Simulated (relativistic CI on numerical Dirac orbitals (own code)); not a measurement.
Radial Dirac CI calculation of Tm IV.

Command:

```sh
python run_levels.py task.json out
```

Input:

```
atom Tm  Z=69  charge=3  electrons=66
nucleus A=169  rms_radius_fm=5.2256
hamiltonian dirac-coulomb  breit=on  qed=off  c_scale=1
orbitals kli  potential=per-configuration
slater_scale 1.2
correlation none
mixing on
grid step=0.0125 r_max=64.9
scf mixing=0.4 start=green max_iterations=150 tolerance=2e-08 node_fill=0.05
configurations
  [Xe] 4f12
  [Xe] 4f11 6s
end
```

Output:

```
SCF 1: [Xe] 4f12
 iter      energy (Ha)   residual   last orbital (Ha)
    1    -13525.458260   3.57e+00     -4.59598
    2    -13570.490109   7.85e-01     -2.86680
    3    -13572.364858   2.51e-01     -2.46954
    4    -13572.781591   1.86e-01     -2.46269
    5    -13572.854717   5.95e-02     -2.37007
    6    -13572.881109   1.19e-02     -2.38504
    7    -13572.879785   7.95e-03     -2.39070
    8    -13572.878041   4.56e-04     -2.39052
    9    -13572.878009   2.78e-04     -2.39048
   10    -13572.877953   7.01e-06     -2.39043
   11    -13572.877954   6.79e-07     -2.39043
   12    -13572.877954   7.04e-08     -2.39043
   13    -13572.877954   4.21e-08     -2.39043
   14    -13572.877954   2.65e-09     -2.39043
SCF 2: [Xe] 4f11 6s
 iter      energy (Ha)   residual   last orbital (Ha)
    1    -13531.226007   3.34e+00     -1.70895
    2    -13569.909181   8.21e-01     -1.25710
    3    -13571.989163   2.27e-01     -1.11202
    4    -13572.266833   2.96e-01     -1.09653
    5    -13572.428815   1.07e-02     -1.06861
    6    -13572.423138   1.49e-02     -1.06637
    7    -13572.425940   3.88e-03     -1.06660
    8    -13572.426942   8.23e-04     -1.06657
    9    -13572.426842   2.55e-04     -1.06653
   10    -13572.426790   3.36e-05     -1.06651
   11    -13572.426795   3.03e-07     -1.06651
   12    -13572.426795   4.85e-08     -1.06651
   13    -13572.426795   7.88e-10     -1.06651
orbital energies (Ha): 4p3/2 -13.1705  4d3/2 -8.1554  4d5/2 -7.8450  5s -3.4680  5p1/2 -2.6191  5p3/2 -2.3904  4f5/2 -1.7639  4f7/2 -1.7173
configuration averages (Ha): Dirac-Coulomb, Breit, QED
  4f12                        -13572.877954   13.451170    0.000000
  4f11 6s                     -13572.426795   13.455990    0.000000
levels: no., configuration, term, J, E (cm-1), weight
   1 4f12                   3H   6                0.0  1.00
   2 4f12                   3F   4             8083.5  0.49
   3 4f12                   3H   5             8169.7  1.00
   4 4f12                   3H   4            13724.9  0.60
   5 4f12                   3F   3            17705.7  1.00
   6 4f12                   3F   2            19541.7  0.89
   7 4f12                   1G   4            22836.7  0.63
   8 4f12                   1D   2            39262.0  0.68
   9 4f12                   1I   6            46957.6  1.00
  10 4f12                   3P   0            51955.3  0.97
  11 4f12                   3P   1            52337.5  1.00
  12 4f12                   3P   2            52420.1  0.78
  13 4f11 6s                5I*  8            68546.2  0.98
  14 4f11 6s                3I*  7            70301.3  0.65
lowest total energy -13559.531807 Ha
end: converged
```

Against the reference input this run has: Slater scale 1.2, QED terms off. The reference run ends at -13550.445624 Ha with Breit and QED terms.

With so few configurations and no correlation, terms lie too far apart (by 10 to 50 % or more near neutrality), their order can be wrong, and levels of other configurations are missing. Levels that differ in their count of f electrons can be misplaced by tens of thousands of cm⁻¹.
